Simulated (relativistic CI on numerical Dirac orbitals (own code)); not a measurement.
Method of calculation: Dirac-Coulomb-Breit CI, orbitals from a KLI potential per configuration, model QED, unscaled Slater integrals (own radial code, finite nucleus).

Configurations in the expansion (outside the closed core [Ne]): 3s², 3s3p, 3p², 3s3d, 3d², 3p3d, 3p4s, 3s4s, 3d4s, 3s4p, 3s4d, 3s4f, 3s5s, 3s5p, 4s², 3s5d, 3s5f, 3s5g, 3s6s, 3s6p, 3s6d. Levels of other configurations are missing.

At this charge energies of transitions that change n are usually good to better than 1 %, and those within a shell (Δn = 0) to a few per cent.

Outline of the computed level scheme of Ds XCIX. Lowest level of each configuration: 3s² ¹S0 at 0.0 eV; 3s3p ³P°0 at 266.2 eV; 3p² ³P0 at 630.9 eV; 3s3d ³D1 at 3376.0 eV; 3p3d ³F°2 at 3657.3 eV; 3d² ³F2 at 6776.9 eV; 3s4s ³S1 at 8960.0 eV; 3s4p ³P°0 at 9096.5 eV; 3p4s ³P°0 at 9273.0 eV.

Some strong electric-dipole decays among the lowest 43 levels: 3s4s ¹S0 → 3s3p ¹P°1 (4.5e+14 s⁻¹); 3p4s ³P°0 → 3p² ³P1 (4.3e+14 s⁻¹); 3s4s ³S1 → 3s3p ³P°2 (3.8e+14 s⁻¹); 3s4p ³P°1 → 3s² ¹S0 (3.3e+14 s⁻¹); 3p² ¹S0 → 3s3p ¹P°1 (2.3e+14 s⁻¹); 3p4s ³P°1 → 3p² ¹D2 (2.2e+14 s⁻¹); 3s3d ³D2 → 3s3p ³P°1 (2.0e+14 s⁻¹); 3p3d ³F°3 → 3s3d ³D2 (2.0e+14 s⁻¹).

LS names give the leading component of a level, which can be under half, so a name can repeat, a term be missing and a line seem to break the LS rules.

Cost: the run behind this took 3.4 s (wall time) on one thread (processor not recorded).
